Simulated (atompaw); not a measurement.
**nobelium: one change to a PAW (atompaw) potential, before and after**

atompaw 4.2.0.5 input, output lines left out:

```
No 102
GGA-PBESOL scalarrelativistic loggrid 2001 logderivrange -7 5 301
7 7 6 5 0 0
7 0 1
7 1 1
6 2 0
0 0 0
c
c
c
c
c
v
v
c
c
c
c
v
v
c
c
c
v
c
v
3
3.00 2.40 2.45 1.75
n
n
y
1
n
y
0.35
n
custom polynom vanderbiltortho besselshape
4 0 vpsmatchnc
2.15
3.00
1.85
3.00
3.00
3.00
1.60
1.60
```

All-electron outer shells of the reference configuration (PBEsol, scalar-relativistic, ld1.x):

```csv
shell,level (eV),outermost node (bohr),outermost maximum (bohr)
5p,-304.32,0.35,0.59
5d,-148.52,0.36,0.65
6s,-66.24,0.64,1.09
6p,-27.79,0.73,1.35
5f,-7.90,0.36,0.79
7s,-5.39,1.44,3.00
7p,-1.65,1.93,4.83
6d,-1.56,0.88,2.28
```

Change: local potential bessel scheme, radius 2.45 bohr.

Cutoffs: the cutoffs (Ry, on a coarse ladder) from which the occupation-weighted sum of valence levels, in a spherical-Bessel basis at the reference potential, stays within 10 and 1 mRy of its value at 400 Ry; they do not see the model core or the augmentation charge, which bear on the density cutoff.

What does the change do?

The potential gets neither clearly harder nor softer (80 Ry and 140 Ry → 80 Ry and 140 Ry); the range in which the s phases agree widens (upper end 0.7 → 3.2); the range in which the p phases agree widens (upper end 0.5 → 4.8); neither file shows a bound ghost.

```csv
quantity,base,changed
"cutoff, loose",80 Ry,80 Ry
"cutoff, tight",140 Ry,140 Ry
bound ghosts,none,none
s: phases at 3.00 bohr within 0.05 rad from the reference energy up to (Ry; the scan ends near 5),0.7,3.2
p: phases at 3.00 bohr within 0.05 rad from the reference energy up to (Ry; the scan ends near 5),0.5,4.8
d: phases at 3.00 bohr within 0.05 rad from the reference energy up to (Ry; the scan ends near 5),2.9,to the end of the scan
f: phases at 3.00 bohr within 0.05 rad from the reference energy up to (Ry; the scan ends near 5),to the end of the scan,to the end of the scan
lowest overlap eigenvalue by channel,"s 0.39, p 0.52, d 0.91, f 0.98","s 0.49, p 0.53, d 0.95, f 1.00"
```

 The cutoffs see the waves, projectors and local potential, not the compensation charge or the core.

Cost: of two timed runs behind this, the shorter took 29 s of wall time and the longer 31 s, on one thread (processor not recorded).
